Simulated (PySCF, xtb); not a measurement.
Al(F)(Et)(OH) (C₂H₆AlFO), SMILES [OH][Al]([F])[CH2]C. Other conformers were not sampled.

Harmonic wavenumbers (cm⁻¹) from GFN2-xTB in xtb 6.7.1 at its own minimum, in rising order: 21, 94, 161, 183, 236, 261, 318, 431, 535, 613, 751, 916, 923, 986, 1056, 1210, 1217, 1409, 1460, 1494, 1501, 2917, 2941, 2995, 3029, 3036, 3783.

### Question
What does PySCF with PBE-D3(BJ)/def2-SVP give at its own minimum? (An estimate is asked for; the answer gives what the named calculation found.)

### Answer
25, 104, 162, 222, 260, 289, 376, 556, 581, 590, 809, 896, 905, 938, 1021, 1177, 1199, 1349, 1376, 1423, 1429, 2959, 2964, 3002, 3042, 3058, 3810. Paired by order, the mean absolute difference is 37 cm⁻¹ and the zero-point energies are 49.3 and 49.4 kcal/mol.
